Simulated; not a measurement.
Reaction (substitution at a C–C bond): `CCC=O` + `COCCO` → `COCCOC=O` + `CC`

Program: an electronic-structure code. Geometries: PBE0-D4/def2-TZVP. ΔE: electronic, gas phase. CBS: MP2 limit from def2 TZ/QZ plus the TZ coupled-cluster correction, frozen cores. This one scheme is used for every species. DFT in def2-TZVPP. B3LYP here is the variant with VWN-RPA as its local correlation; programs differ in this. One conformer a species, not always the lowest.

```tsv
level	ΔE (kJ/mol)	difference from CCSD(T)/CBS
PBE-D4	-56.9	-11.7
r2SCAN-D4	-59.5	-14.3
PBE0-D4	-52.3	-7.1
B3LYP-D4	-55.2	-10.0
ωB97X-V	-52.9	-7.7
B2PLYP	-51.3	-6.1
PBE	-53.4	-8.2
r2SCAN	-58.3	-13.1
B3LYP	-50.0	-4.8
HF/def2-TZVPP	-44.0	1.2
MP2/def2-TZVPP	-49.8	-4.6
SCS-MP2/def2-TZVPP	-47.2	-2.0
CCSD/def2-TZVPP	-45.2	0.0
HF/def2-QZVPP	-43.1	2.1
MP2/def2-QZVPP	-47.4	-2.2
CCSD/CBS(def2)	-41.5	3.7
CCSD(T)/CBS	-45.2	0
```

Largest T1 diagnostic among the species: 0.014.

The D4 term adds −5.2 kJ/mol with B3LYP and −3.1 kJ/mol with PBE0; it sums over pairs of atoms, weighted by their polarisabilities, and B3LYP, whose exchange is more repulsive, gets the larger term. From PBE to PBE0 (25 % exact exchange), in def2-TZVPP and without D4, ΔE moves by +4.3 kJ/mol. In def2-TZVPP, CCSD(T) changes the Hartree–Fock value by −4.8 kJ/mol (the triples alone add −3.7 kJ/mol) and MP2 changes it by −5.8 kJ/mol.

CCSD(T)/CBS has its own doubt, a few kJ/mol and more with outer-core shells, so smaller differences from it don't rank the levels.

Wall times of runs on species here (8 to 15 atoms): PBE0-D4/def2-TZVPP single point (4 runs), 0.65 to 4.1 s each on 2 to 4 threads, plus one NVIDIA H100 GPU for one of the runs; CCSD(T)/def2-QZVPP single point, 4.8 min on 2 threads. They ran on AMD EPYC 7R13 or Arm Neoverse V2 (where recorded). Some hosts and some GPUs were shared, so the times are rough. The program was a development build.
